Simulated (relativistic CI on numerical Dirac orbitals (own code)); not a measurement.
## Energy levels of Ac III

Computed by Dirac-Coulomb-Breit CI, separate exchange-only KLI orbitals for each configuration, model QED, valence Slater integrals scaled by 0.85, P86 correlation energy added to each configuration (own radial code, finite nucleus).

Configuration list (outside the closed core [Rn]): 7s, 6d, 7p, 5f, 7d, 7f, 8s, 8p, 6f, 9s, 8d, 9p, 5g, 10s, 9d. Levels of other configurations are missing.

The lowest level is 6d 2D_3/2, with 100 % of that term; Hund's rules for 6d give 2D with J = 3/2, in agreement.

```
No.  Configuration  Term    J  E (cm⁻¹)    %  Landé g  jj configuration (%)
  1             6d    2D  3/2       0.0  100    0.799           6d3/2 (100)
  2             7s    2S  1/2     103.6  100    2.002              7s (100)
  3             6d    2D  5/2    2364.1  100    1.200           6d5/2 (100)
  4             5f   2F°  5/2   27212.6  100    0.856           5f5/2 (100)
  5             7p   2P°  1/2   28873.2  100    0.666           7p1/2 (100)
  6             5f   2F°  7/2   29219.2  100    1.143           5f7/2 (100)
  7             7p   2P°  3/2   36277.1  100    1.334           7p3/2 (100)
  8             8s    2S  1/2   66531.3  100    2.002              8s (100)
  9             7d    2D  3/2   69946.4  100    0.799           7d3/2 (100)
 10             7d    2D  5/2   70910.8  100    1.200           7d5/2 (100)
 11             8p   2P°  1/2   77919.3  100    0.666           8p1/2 (100)
 12             6f   2F°  5/2   79931.7  100    0.857           6f5/2 (100)
 13             6f   2F°  7/2   80268.5  100    1.143           6f7/2 (100)
 14             8p   2P°  3/2   80884.8  100    1.334           8p3/2 (100)
 15             9s    2S  1/2   93825.9  100    2.002              9s (100)
 16             8d    2D  3/2   95994.8  100    0.800           8d3/2 (100)
 17             8d    2D  5/2   96477.0  100    1.200           8d5/2 (100)
 18             9p   2P°  1/2   99573.7  100    0.666           9p1/2 (100)
 19             5g    2G  9/2   99645.7  100    1.111           5g9/2 (100)
 20             5g    2G  7/2   99651.5  100    0.889           5g7/2 (100)
 21             7f   2F°  5/2  100873.8  100    0.857           7f5/2 (100)
 22             7f   2F°  7/2  101019.9  100    1.143           7f7/2 (100)
 23             9p   2P°  3/2  101100.7  100    1.334           9p3/2 (100)
 24            10s    2S  1/2  108092.1  100    2.002             10s (100)
 25             9d    2D  3/2  109472.3  100    0.800           9d3/2 (100)
 26             9d    2D  5/2  109745.4  100    1.200           9d5/2 (100)
```

Energies count from the lowest computed level; ° marks odd parity. Filled j subshells are mostly left out of the jj labels.

The mean weight of the leading LS term, summed over parents, in these 26 levels is 100 %, and that of the leading jj configuration (from the same eigenvectors) 100 %.

For a near-neutral ion this model can misplace configurations by up to about 10,000 cm⁻¹ (more where the count of f electrons changes) and terms by 10 to 25 % of their spread. Rates follow the energies as ν³ (E1, M1) or ν⁵ (E2), so they and the lifetimes can be off by large factors. The fine structure of a lone outer electron comes out too small, for d and f at times inverted, and misplaced configurations move strength between like terms. 6 of the 6 excited levels that our extract of the measured tables holds in this range could be paired (the sources list more); they are missed by 2021 cm⁻¹ on average and 3655 at most, and levels without a partner can miss by more. The computed lowest level isn't the tabulated ground level, which NIST ASD gives as 7s 2S1/2.

Cost: the run behind this took 2.2 s on one thread (processor not recorded).
